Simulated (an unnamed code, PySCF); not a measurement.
Reaction R1 → P1, each structure at its B3LYP-D3(BJ)/def2-TZVP stationary point, reached from a drawn start; harmonic modes at that level show minima.
R1, CH3O (SMILES C[O]) (charge 0, multiplicity 2):
| atom | x (Å) | y (Å) | z (Å) |
|---|---|---|---|
| C | -0.0385 | -0.0395 | 0.0000 |
| O | -0.0290 | 1.3230 | 0.0000 |
| H | 1.0283 | -0.3400 | 0.0000 |
| H | -0.4804 | -0.4718 | 0.9088 |
| H | -0.4804 | -0.4718 | -0.9088 |
P1, CH3O (SMILES [CH2]O) (charge 0, multiplicity 2):
```xyz
5

C     -0.4499     0.0165     0.0771
O      0.7933    -0.5441     0.0324
H     -1.2484    -0.6826    -0.1149
H     -0.5591     1.0720    -0.1360
H      1.4643     0.1383     0.1413
```

| level | reaction energy (kJ/mol) | minus CCSD(T)/CBS(aug-cc-pVTZ, aug-cc-pVQZ) | cost |
|---|---|---|---|
| HF/aug-cc-pVDZ | 7.7 | 48.4 | - |
| HF/aug-cc-pVQZ | 5.9 | 46.7 | - |
| SVWN5/def2-TZVPPD | -51.7 | -11.0 | ×0.5 |
| PBE-D3(BJ)/def2-TZVPPD | -35.6 | 5.2 | ×1 |
| PBE-D4/def2-TZVPPD | -35.6 | 5.2 | ×1 |
| BLYP/def2-TZVPPD | -30.8 | 9.9 | ×1 |
| BLYP-D4/def2-TZVPPD | -30.9 | 9.8 | ×1 |
| revPBE-D3(BJ)/def2-TZVPPD | -31.2 | 9.6 | ×1 |
| r2SCAN/def2-TZVPPD | -33.3 | 7.4 | ×2 |
| r2SCAN-D3(BJ)/def2-TZVPPD | -33.4 | 7.4 | ×2 |
| r2SCAN-D4/def2-TZVPPD | -33.4 | 7.4 | ×2 |
| B97M-V/def2-TZVPPD | -22.0 | 18.8 | ×2 |
| B3LYP/def2-TZVPPD | -30.0 | 10.7 | ×0.9 |
| B3LYP-D3(BJ)/def2-TZVPPD | -30.1 | 10.7 | ×0.9 |
| B3LYP-D4/def2-TZVPPD | -30.1 | 10.6 | ×0.9 |
| PBE0/def2-TZVPPD | -32.3 | 8.5 | ×0.8 |
| PBE0-D3(BJ)/def2-TZVPPD | -32.3 | 8.4 | ×0.8 |
| PBE0-D4/def2-TZVPPD | -32.3 | 8.5 | ×0.8 |
| BHLYP/def2-TZVPPD | -20.7 | 20.1 | ×0.9 |
| BHLYP-D3(BJ)/def2-TZVPPD | -20.8 | 20.0 | ×0.9 |
| M06-2X/def2-TZVPPD | -36.3 | 4.5 | - |
| CAM-B3LYP/def2-TZVPPD | -33.9 | 6.9 | ×1 |
| CAM-B3LYP-D3(BJ)/def2-TZVPPD | -34.0 | 6.8 | ×1 |
| CAM-B3LYP-D4/def2-TZVPPD | -33.9 | 6.8 | ×1 |
| wB97X-V/def2-TZVPPD | -29.9 | 10.9 | ×2 |
| B2PLYP/def2-TZVPPD | -37.1 | 3.6 | ×1 |
| B2PLYP-D3(BJ)/def2-TZVPPD | -37.2 | 3.6 | ×1 |
| B2PLYP-D4/def2-TZVPPD | -37.2 | 3.6 | ×1 |
| MP2/aug-cc-pVDZ | -55.0 | -14.2 | - |
| MP2/aug-cc-pVTZ | -59.2 | -18.5 | - |
| MP2/aug-cc-pVQZ | -62.0 | -21.3 | - |
| MP2/CBS(aug-cc-pVTZ, aug-cc-pVQZ) | -63.6 | -22.8 | - |
| SCS-MP2/aug-cc-pVDZ | -43.2 | -2.4 | - |
| SCS-MP2/aug-cc-pVTZ | -46.6 | -5.8 | - |
| SCS-MP2/aug-cc-pVQZ | -49.4 | -8.7 | - |
| CCSD/aug-cc-pVTZ | -32.8 | 8.0 | - |
| CCSD/aug-cc-pVQZ | -35.4 | 5.4 | - |
| CCSD(T)/aug-cc-pVDZ | -32.0 | 8.8 | ×1 |
| CCSD(T)/aug-cc-pVQZ | -39.2 | 1.5 | ×900* |
| CCSD(T)/CBS(aug-cc-pVTZ, aug-cc-pVQZ) | -40.8 | 0.0 | ×900* |

 The comparison column counts from a level with limits of its own.

P less R. No zero-point or thermal terms; open shells are unrestricted.

Cores are frozen in the correlated methods. CBS: X⁻³ extrapolation of the correlation energy, Hartree–Fock from the larger set.

Programs: the unnamed code with Gaussian orbitals; PySCF for M06-2X and the D3/D4 terms. No computed number here is a measurement.

Costs are rough ratios of core time to PBE/def2-TZVPPD (about 9 s over the structures, on one shared machine); a dash marks a level with no comparable run of its own. A star marks coupled-cluster runs past 200 virtual orbitals, where the program's memory plan changes under this machine's limit, so their costs aren't comparable with smaller runs.
